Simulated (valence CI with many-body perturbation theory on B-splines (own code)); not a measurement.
Cm XC: calculated level list

Computed by configuration interaction combined with many-body perturbation theory (CI+MBPT): five valence electrons over a frozen Dirac-Fock core [He], radial functions for each j: 11 s, 11 p, 10 d, 8 f, 5 g, 2 h, with the one-electron correlation potential Σ1 (screened to all orders), the two-electron term Σ2, the three-electron term Σ3, Breit, model QED; selected single and double excitations, second order for the rest, scaled by the run's own slope (own B-spline code, finite nucleus).

No measured spectrum was set against this ion. As an estimate, large intervals hold to a few tenths of a per cent, small ones and those within an open d or f shell to about a per cent. Among the levels kept, up to 7600 cm⁻¹ of a level comes from second order outside the variational space, and about a tenth of that is noise between levels of different J, which matters for small intervals.

Levels 136 to 180 of 184, with energies above the lowest level, (2s^2 2p1/2^2 2p3/2) J=3/2. "Leading %" is the weight of the configuration and term that name the level; weights of strongly mixed levels are sums over their largest components and can fall short. In the jj column 3d3/2^4 stands for four electrons in 3d with j = 3/2. Lifetimes count E1, E2, E3, M1 and M2 decay at the calculated energies, and are blank where another channel may lead or the interval is too uncertain; long ones can be off by a factor of two.

| No. | Configuration | Term | J | E (Ry) | Leading % | Leading jj | g | Lifetime |
| --- | --- | --- | --- | --- | --- | --- | --- | --- |
| 136 | 2s2 2p2 6f | 2F° | 5/2 | 1912.9 | 43 | 2s^2 2p1/2^2 6f5/2 (100 %) | 0.850 | 3.32 fs |
| 137 | 2s2 2p2 6f | 2F° | 7/2 | 1914.4 | 38 | 2s^2 2p1/2^2 6f7/2 (100 %) | 1.137 | 3.41 fs |
| 138 | 2s2 2p2 6g | 2G | 7/2 | 1914.4 | 42 | 2s^2 2p1/2^2 6g7/2 (100 %) | 0.882 | 5.85 fs |
| 139 | 2s2 2p2 6g | 2G | 9/2 | 1915.2 | 39 | 2s^2 2p1/2^2 6g9/2 (100 %) | 1.105 | 5.99 fs |
| 140 | 2s2 2p2 6h | 2H° | 9/2 | 1915.3 | 42 | 2s^2 2p1/2^2 6h9/2 (100 %) | 0.903 | 9.01 fs |
| 141 | 2s2 2p2 6h | 2H° | 11/2 | 1915.8 | 39 | 2s^2 2p1/2^2 6h11/2 (100 %) | 1.085 | 9.13 fs |
| 142 | 2s2 2p2 3p | 4D° | 7/2 | 1919.8 | 66 | 2s^2 2p3/2^2 3p3/2 (99 %) | 1.285 | 21.8 fs |
| 143 | 2s2 2p2 3p | 2D° | 5/2 | 1919.8 | 52 | 2s^2 2p3/2^2 3p3/2 (99 %) | 1.282 | 21.4 fs |
| 144 | 2s2 2p2 3p | 2P° | 1/2 | 1919.9 | 52 | 2s^2 2p3/2^2 3p3/2 (99 %) | 1.227 | 21.0 fs |
| 145 | 2s2 2p2 4s | 4P | 3/2 | 1924.2 | 87 | 2s^2 2p1/2 2p3/2 4s (100 %) | 1.636 | 1.94 fs |
| 146 | 2s2 2p2 4s | 2P | 1/2 | 1924.6 | 67 | 2s^2 2p1/2 2p3/2 4s (100 %) | 1.268 | 1.26 fs |
| 147 | 2s2 2p2 3p | 2P° | 3/2 | 1925.2 | 60 | 2s^2 2p3/2^2 3p3/2 (98 %) | 1.280 | 17.8 fs |
| 148 | 2s2 2p2 4s | 2D | 5/2 | 1925.4 | 66 | 2s^2 2p1/2 2p3/2 4s (100 %) | 1.275 | 1.80 fs |
| 149 | 2s2 2p2 4s | 2D | 3/2 | 1925.6 | 65 | 2s^2 2p1/2 2p3/2 4s (100 %) | 0.911 | 1.32 fs |
| 150 | 2s2 2p2 3p | 2P° | 3/2 | 1928.2 | 61 | 2s^2 2p3/2^2 3p3/2 (99 %) | 1.301 | 21.2 fs |
| 151 | 2s2 2p2 4p | 4P° | 1/2 | 1928.9 | 50 | 2s^2 2p1/2 2p3/2 4p1/2 (100 %) | 1.709 | 2.69 fs |
| 152 | 2s2 2p2 4p | 4D° | 3/2 | 1929.3 | 57 | 2s^2 2p1/2 2p3/2 4p1/2 (100 %) | 1.110 | 2.68 fs |
| 153 | 2s2 2p2 4p | 2F° | 5/2 | 1930.2 | 51 | 2s^2 2p1/2 2p3/2 4p1/2 (100 %) | 1.009 | 2.66 fs |
| 154 | 2s2 2p2 4p | 2P° | 3/2 | 1931.6 | 43 | 2s^2 2p1/2 2p3/2 4p1/2 (99 %) | 1.258 | 2.73 fs |
| 155 | 2s2 2p2 3d | 2F | 7/2 | 1931.8 | 38 | 2s^2 2p3/2^2 3d3/2 (99 %) | 1.058 | 224 as |
| 156 | 2s2 2p2 3d | 2D | 3/2 | 1932.0 | 28 | 2s^2 2p3/2^2 3d3/2 (99 %) | 1.153 | 214 as |
| 157 | 2s2 2p2 3d | 2F | 5/2 | 1932.0 | 29 | 2s^2 2p3/2^2 3d3/2 (99 %) | 1.099 | 202 as |
| 158 | 2s2 2p2 3d | 4P | 1/2 | 1932.5 | 52 | 2s^2 2p3/2^2 3d3/2 (99 %) | 1.710 | 169 as |
| 159 | 2s2 2p2 3d | 2D | 3/2 | 1939.0 | 71 | 2s^2 2p3/2^2 3d3/2 (99 %) | 0.788 | 215 as |
| 160 | 2s 2p3 3p | 6P | 7/2 | 1947.5 | 51 | 2s 2p1/2 2p3/2^2 3p3/2 (100 %) | 1.432 | 7.01 fs |
| 161 | 2s 2p3 3p | 4P | 5/2 | 1948.0 | 34 | 2s 2p1/2 2p3/2^2 3p3/2 (100 %) | 1.469 | 1.71 fs |
| 162 | 2s 2p3 3p | 4P | 1/2 | 1948.8 | 64 | 2s 2p1/2 2p3/2^2 3p3/2 (100 %) | 1.785 | 1.02 fs |
| 163 | 2s 2p3 3p | 4F | 9/2 | 1950.5 | 94 | 2s 2p1/2 2p3/2^2 3p3/2 (94 %) | 1.273 | 14.0 fs |
| 164 | 2s 2p3 3p | 4D | 7/2 | 1951.0 | 65 | 2s 2p1/2 2p3/2^2 3p3/2 (96 %) | 1.272 | 2.20 fs |
| 165 | 2s 2p3 3p | 2P | 3/2 | 1951.5 | 31 | 2s 2p1/2 2p3/2^2 3p3/2 (99 %) | 1.267 | 933 as |
| 166 | 2s 2p3 3p | 2P | 3/2 | 1953.7 | 44 | 2s 2p1/2 2p3/2^2 3p3/2 (100 %) | 1.443 | 862 as |
| 167 | 2s2 2p2 3d | 2F | 7/2 | 1954.5 | 48 | 2s^2 2p3/2^2 3d5/2 (95 %) | 1.211 | 19.5 fs |
| 168 | 2s2 2p2 3d | 4F | 9/2 | 1954.6 | 62 | 2s^2 2p3/2^2 3d5/2 (93 %) | 1.220 | 124 fs |
| 169 | 2s 2p3 3p | 2D | 5/2 | 1955.4 | 57 | 2s 2p1/2 2p3/2^2 3p3/2 (99 %) | 1.197 | 810 as |
| 170 | 2s2 2p2 3d | 2P | 1/2 | 1955.8 | 62 | 2s^2 2p3/2^2 3d5/2 (97 %) | 1.094 | 426 as |
| 171 | 2s2 2p2 3d | 2D | 5/2 | 1958.2 | 54 | 2s^2 2p3/2^2 3d5/2 (95 %) | 1.189 | 187 as |
| 172 | 2s2 2p2 3d | 2P | 3/2 | 1958.4 | 44 | 2s^2 2p3/2^2 3d5/2 (97 %) | 1.186 | 160 as |
| 173 | 2s 2p3 3d | 6D° | 3/2 | 1958.7 | 42 | 2s 2p1/2 2p3/2^2 3d3/2 (100 %) | 1.334 | 1.29 fs |
| 174 | 2s 2p3 3d | 6D° | 1/2 | 1958.8 | 49 | 2s 2p1/2 2p3/2^2 3d3/2 (100 %) | 2.243 | 840 as |
| 175 | 2s 2p3 3d | 6D° | 5/2 | 1958.9 | 33 | 2s 2p1/2 2p3/2^2 3d3/2 (98 %) | 1.220 | 745 as |
| 176 | 2s 2p3 4s | 4P° | 5/2 | 1959.4 | 48 | 2s 2p1/2^2 2p3/2 4s (97 %) | 1.541 | 2.17 fs |
| 177 | 2s 2p3 3d | 4G° | 7/2 | 1959.4 | 35 | 2s 2p1/2 2p3/2^2 3d3/2 (100 %) | 1.170 | 480 as |
| 178 | 2s 2p3 3p | 4P | 3/2 | 1960.2 | 31 | 2s 2p1/2 2p3/2^2 3p3/2 (100 %) | 1.365 | 1.70 fs |
| 179 | 2s 2p3 4s | 2P° | 3/2 | 1960.4 | 39 | 2s 2p1/2^2 2p3/2 4s (99 %) | 1.345 | 1.26 fs |
| 180 | 2s 2p3 3p | 2P | 1/2 | 1961.5 | 74 | 2s 2p1/2 2p3/2^2 3p3/2 (98 %) | 0.655 | 2.71 fs |

Cost: the calculation behind this took 2.6 min of wall time on one thread of Arm Neoverse V1. The host was shared with other jobs, which can slow a run.
